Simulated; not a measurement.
Problem. Species: the actinium ion Ac2+. Configuration: [Rn] 7s1. Method: scalar-relativistic Kohn-Sham, RPBE, spin-polarised, spherical densities, finite nucleus; open shells are filled with parallel spins first (spin-orbit coupling, left out, can overturn this in heavy ions); Fermi nuclear charge, rms radius 5.6697 fm; computed with a radial shooting solver on a logarithmic mesh with Libxc functionals. Some entries of the table are withheld. Estimate them.

orbital  occ.  eigenvalue (eV)  <1/r> (bohr^-1)
1s up       1        -107007.0            115.7
1s down     1        -107006.9            115.7
2s up       1        -19768.65            27.25
2s down     1        -19768.64            27.25
2p up       3        -16612.44            23.16
2p down     3        -16612.43            23.16
3s up       1        -4940.722            10.07
3s down     1        -4940.717            10.07
3p up       3        -4056.275            8.909
3p down     3        -4056.270            8.909
3d up       5        -3247.356            8.297
3d down     5        -3247.351            8.297
4s up       1        -1238.333            4.380
4s down     1        -1238.325            4.380
4p up       3        -948.8909            3.884
4p down     3        -948.8815            3.884
4d up       5        -643.5095            3.507
4d down     5        -643.4988            3.507
4f up       7        -314.9731            3.154
4f down     7        -314.9621            3.154
5s up       1        -276.6031            1.941
5s down     1        -276.5851            1.942
5p up       3        -189.3078            1.679
5p down     3        -189.2843            1.679
5d up       5              (1)            1.372
5d down     5              (2)            1.372
6s up       1              (3)           0.8204
6s down     1              (4)           0.8214
6p up       3         -33.8752              (5)
6p down     3         -33.6871              (6)
7s up       1         -14.8890           0.3415
7s down     0         -14.2503           0.3447

Solution. 
(1) 5d up eigenvalue (eV): -94.2836
(2) 5d down eigenvalue (eV): -94.2432
(3) 6s up eigenvalue (eV): -54.5009
(4) 6s down eigenvalue (eV): -54.4110
(5) 6p up <1/r> (bohr^-1): 0.6600
(6) 6p down <1/r> (bohr^-1): 0.6635

Run time: the run behind this needed 0.55 s of wall time on one thread (processor not recorded).
